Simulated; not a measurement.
`C=[CH][Zn][SiH3]`. The species carries charge 0 and has multiplicity 1. Geometry: relaxed with PBE0-D4/def2-TZVP. It is one conformer, not always the lowest.

```xyz
10

C    -0.568    2.044   -1.492
C    -1.048    1.368   -0.448
Zn   -0.172   -0.183    0.318
Si    0.929   -2.077    1.227
H    -1.074    2.914   -1.909
H     0.358    1.771   -1.993
H    -1.986    1.737   -0.029
H     2.209   -1.713    1.901
H     0.089   -2.775    2.245
H     1.264   -3.086    0.181
```

Q: What is the dipole moment at B3LYP/def2-TZVPP? (An estimate is asked.)

A: The calculation gave: 0.80 D, with components (-0.43, 0.62, -0.24) D in this frame, pointing from negative to positive charge.

Q: And with PBE, r2SCAN, ωB97M-V? (Estimate.)

A: the program gave: PBE 0.83 D, r2SCAN 0.79 D, ωB97M-V 0.80 D.

Q: Give the Mulliken charges with B3LYP, PBE, ωB97M-V in def2-TZVPP. (Best estimate.)

A: the program gave:
| atom | B3LYP | PBE | ωB97M-V |
| --- | --- | --- | --- |
| C1 | -0.30 | -0.28 | -0.29 |
| C2 | -0.08 | -0.02 | -0.14 |
| Zn3 | 0.17 | 0.10 | 0.21 |
| Si4 | 0.16 | 0.11 | 0.04 |
| H5 | 0.10 | 0.09 | 0.10 |
| H6 | 0.09 | 0.09 | 0.09 |
| H7 | 0.07 | 0.06 | 0.07 |
| H8 | -0.07 | -0.05 | -0.03 |
| H9 | -0.07 | -0.05 | -0.03 |
| H10 | -0.07 | -0.05 | -0.03 |

B3LYP here is the variant with VWN-RPA as its local correlation; programs differ in this.

Wall-clock times of runs on this molecule (10 atoms): PBE0-D4/def2-TZVPP single point, 2.9 s; B97M-V/def2-TZVPP single point, 6.5 s; wB97M-V/def2-TZVPP single point, 9 s; PBE0-D4/def2-TZVP relaxation, 36 s; PBE0-D4/def2-TZVP vibrational analysis, 1.9 min. They ran on 4 threads of AMD EPYC 7R43. The hosts were shared, so the times are rough. The program was a development build.
